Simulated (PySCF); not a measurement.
Isomers of C4H10Se. Method: PySCF 2.14.0, PBE0-D3(BJ)/def2-SVP geometry optimisation, gas phase. Energies are electronic, without zero-point or thermal terms, for one conformer each. No frequencies were run at this level. Point groups hold within 0.08 Å.

Question: Rank from lowest to highest electronic energy at this level (kJ/mol).
A. `[CH3:1][CH2:2][CH2:3][Se:4][CH3:5]` with C1–C2–C3–Se4 179°, C2–C3–Se4–C5 70°
B. `CC([SeH])(C)C`
C. `[CH3:1][Se:2][CH:3]([CH3:4])[CH3:5]` with C1–Se2–C3–C4 -66°
D. `[CH3:1][CH2:2][C@@H:3]([CH3:4])[SeH:5]` with C1–C2–C3–C4 175°, C2–C3–Se5–H -171°

Answer: B (0.0), D (7.2), C (15.0), A (18.9).

Neighbours about 10 kJ/mol apart or less (CC(C)(C)[SeH] and CC[C@@H](C)[SeH]; CC[C@@H](C)[SeH] and C[Se]C(C)C; C[Se]C(C)C and CCC[Se]C) can change places with a better method, another conformer or zero-point energy.

| SMILES | E (Eh) | E rel (kJ/mol) | dipole (D) | point group | A, B, C (MHz) |
| --- | --- | --- | --- | --- | --- |
| CC(C)(C)[SeH] | -2559.12739 | 0.0 | 1.60 | Cs | 4476, 1996, 1981 |
| CC[C@@H](C)[SeH] | -2559.12465 | 7.2 | 1.57 | C1 | 3748, 2258, 1500 |
| C[Se]C(C)C | -2559.12168 | 15.0 | 1.52 | C1 | 4862, 2261, 1726 |
| CCC[Se]C | -2559.12020 | 18.9 | 1.54 | C1 | 6933, 1447, 1286 |

How do the relative energies change in single points at wB97X-D/def2-SVPD (no added dispersion term) on the same geometries?

```tsv
SMILES	PBE0-D3(BJ)/def2-SVP (kJ/mol)	wB97X-D/def2-SVPD (kJ/mol)	shift
CC(C)(C)[SeH]	0.0	0.0	0.0
CC[C@@H](C)[SeH]	7.2	5.6	-1.6
C[Se]C(C)C	15.0	14.2	-0.8
CCC[Se]C	18.9	16.8	-2.1
```

Each column counts from its own lowest isomer. The order is unchanged; the largest shift is 2.1 kJ/mol.

Wall-clock times with 15 atoms in the input: PBE0-D3(BJ)/def2-SVP geometry optimisation (4 runs), 30 to 93 s each; TDDFT wB97X-D/def2-SVPD (4 runs), 35 s to 1.9 min each. They ran on one thread (processor not recorded). This isn't a like-for-like benchmark.
